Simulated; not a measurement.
Exchange energies: the exact (Fock) value of the Kohn-Sham orbitals and density-functional approximations, as 100 (|E| - |E exact|)/|E exact|, negative where the magnitude is too small. Species: As3+ [Ar] 3d10 4s2; Xe [Xe]; Mg2+ [Ne]. Method: non-relativistic Kohn-Sham, PBE, spin-polarised, spherical densities, point nucleus; computed with a radial shooting solver on a logarithmic mesh with Libxc functionals. Every spin shell is full or empty, so the densities are truly spherical. Functionals are evaluated on that one density, not self-consistently.

[
 {"functional": "exact (hartree)", "As3+": "-80.4798", "Xe": "-179.029", "Mg2+": "-15.6336"},
 {"functional": "LDA", "As3+": "-5.63", "Xe": "-4.73", "Mg2+": "-8.67"},
 {"functional": "revPBE", "As3+": "-0.06", "Xe": "-0.31", "Mg2+": "0.00"},
 {"functional": "WC", "As3+": "-0.88", "Xe": "-0.85", "Mg2+": "-1.73"},
 {"functional": "AM05", "As3+": "-5.13", "Xe": "-4.42", "Mg2+": "-7.40"},
 {"functional": "TPSS", "As3+": "+0.07", "Xe": "-0.33", "Mg2+": "+0.38"},
 {"functional": "revTPSS", "As3+": "-0.65", "Xe": "-0.95", "Mg2+": "-0.21"},
 {"functional": "MS2", "As3+": "-0.28", "Xe": "-0.62", "Mg2+": "+0.28"},
 {"functional": "MVS", "As3+": "+0.10", "Xe": "+0.05", "Mg2+": "-0.05"}
]

Timing: 3 timed runs behind this took 0.1 to 0.22 s of wall time each, on one thread (processor not recorded).
